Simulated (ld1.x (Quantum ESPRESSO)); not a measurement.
**Scattering properties, TM potential for Pb (Z = 82)**

```json
{"Element": "Pb (Z = 82)", "Generator": "ld1.x (Quantum ESPRESSO) 7.5", "Type": "norm-conserving Troullier–Martins (Kleinman–Bylander form)", "Functional": "PBE", "Relativity": "scalar-relativistic", "Frozen core": "[Xe] 4f14 5d10", "Valence charge": "4", "Reference configuration": "6s2 6p0 (charge +2)", "Partial waves": "6p (bound, empty): rc 2.05 bohr; 6s (bound): rc 1.60 bohr", "Local potential": "the s channel", "Core correction": "a·sin(br)/r model core inside 1.40 bohr"}
```

The phase is arctan(r·u′/u) with u = r·R(r), unwrapped; energies in Ry, scanned from -4 to 5 Ry. A pole is an energy at which the radial function vanishes at the test radius. The pseudo phase is shifted by a multiple of π to meet the all-electron one at the reference energy, and phase errors are pseudo minus all-electron; the curves can meet again beyond the range given. Levels narrower than the energy grid can be missing from the lists of poles.

**Question.** For each channel, where are the poles, and over which energies does the pseudopotential scatter like the atom?

**Answer.**

```csv
channel,radius (bohr),reference energy (Ry),"poles, all-electron","poles, pseudo",unbroken range about the reference energy with phases within 0.05 rad,phase error 1 Ry above the reference energy (rad)
s,2.25,-2.02,0.61,"0.17, 3.59",below 0.4,-0.011
p,2.25,-1.26,2.94,2.42,below 3.7,-0.018
```

Phases in the s channel:

```
E (Ry)  all-electron  pseudo
 -4.00         1.137   1.130
 -3.52         1.021   1.012
 -3.04         0.792   0.781
 -2.56         0.260   0.251
 -2.08        -0.595  -0.595
 -1.60        -1.095  -1.098
 -1.12        -1.312  -1.321
 -0.64        -1.426  -1.443
 -0.16        -1.497  -1.524
  0.32        -1.547  -1.591
  0.80        -1.585  -1.666
  1.28        -1.618  -1.798
  1.76        -1.648  -2.531
  2.24        -1.677  -4.393
  2.72        -1.707  -4.602
  3.20        -1.741  -4.676
  3.68        -1.782  -4.719
  4.16        -1.834  -4.752
  4.64        -1.908  -4.780
```

Cost: the run behind this took 1.2 s of wall time on one thread (processor not recorded).
